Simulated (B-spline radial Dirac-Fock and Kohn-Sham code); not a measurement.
## Electron momentum distribution of Cm³⁴⁺: Compton profiles

System: the Cm³⁴⁺ ion, configuration [Kr] 4d10 4f14 5s2.

The run's input, task.json:

```json
{"items": [{
  "Z": 96,
  "q": 34,
  "cfg": [[1, 0, 2], [2, 0, 2], [2, 1, 6], [3, 0, 2], [3, 1, 6], [3, 2, 10], [4, 0, 2], [4, 1, 6], [4, 2, 10], [4, 3, 14], [5, 0, 2]],
  "A": 247,
  "rrms": 5.8153,
  "do": ["scatter"],
  "s": [0.0, 0.05, 0.1, 0.15, 0.2, 0.25, 0.3, 0.35, 0.4, 0.45, 0.5, 0.6, 0.7, 0.8, 0.9, 1.0, 1.1, 1.2, 1.4, 1.6, 1.8, 2.0, 2.5, 3.0, 3.5, 4.0, 5.0, 6.0],
  "pz": [0, 0.1, 0.2, 0.3, 0.4, 0.5, 0.6, 0.8, 1.0, 1.2, 1.4, 1.6, 1.8, 2.0, 2.5, 3.0, 4.0, 5.0, 7.0, 10.0, 15.0, 20.0, 30.0, 40.0, 60.0, 100.0],
  "hv_scatter": [2000, 5000, 8047.8, 10000, 20000, 200000, 500000, 1000000]
}]}
```

Run with: `python xray_run.py task.json out`

Model: the impulse approximation on Dirac-Fock densities. Program: a radial finite-basis atomic code. pz is in atomic units of momentum; subshell profiles are per electron, for a selection of subshells; open shells are spread over both j values by their weights.

```
 pz   J total   J 2p1/2   J 3p1/2   J 4d3/2   J 5s1/2
  0     2.830    0.0119    0.0318    0.0535     0.182
0.3     2.822    0.0119    0.0318    0.0535     0.179
0.4     2.816    0.0119    0.0318    0.0535     0.177
0.5     2.808    0.0119    0.0318    0.0535     0.173
0.6     2.799    0.0119    0.0318    0.0535     0.170
0.8     2.776    0.0119    0.0318    0.0535     0.160
  1     2.749    0.0119    0.0318    0.0535     0.149
1.2     2.717    0.0119    0.0318    0.0535     0.137
1.4     2.683    0.0119    0.0318    0.0535     0.123
1.6     2.646    0.0119    0.0317    0.0535     0.110
1.8     2.609    0.0119    0.0317    0.0535    0.0962
  2     2.571    0.0119    0.0317    0.0535    0.0835
2.5     2.482    0.0119    0.0317    0.0534    0.0567
  3     2.401    0.0119    0.0316    0.0531    0.0390
  4     2.256    0.0119    0.0314    0.0517    0.0266
  5     2.097    0.0119    0.0309    0.0484    0.0259
  7     1.683    0.0119    0.0291    0.0362    0.0150
 10     1.099    0.0118    0.0240    0.0153   0.00398
 15    0.5666    0.0114    0.0129   0.00284   0.00247
 20    0.3252    0.0105   0.00516   0.00228  0.000563
 30    0.1330   0.00792   0.00122   0.00120  0.000327
 40   0.06469   0.00524   0.00113  0.000372  0.000117
 60   0.02151   0.00194  0.000586  3.57e-05  1.23e-05
100  0.005265  0.000297  9.16e-05    < 1e-6  8.35e-06
```

J(0) = 2.830. The 5s1/2 subshell gives the largest part, 13 %.

Mean momentum ⟨p⟩ by subshell (a.u.): 1s1/2 121, 2s1/2 43.0, 2p1/2 55.6, 2p3/2 43.5, 3s1/2 21.2, 3p1/2 25.2, 3p3/2 21.6, 3d3/2 25.9, 3d5/2 24.8, 4s1/2 11.5, 4p1/2 12.9, 4p3/2 11.5, 4d3/2 13.0, 4d5/2 12.6, 4f5/2 14.0, 4f7/2 13.8, 5s1/2 6.80.

Values without a named source are computed, but for edge energies of neutral atoms, which are taken from tables.
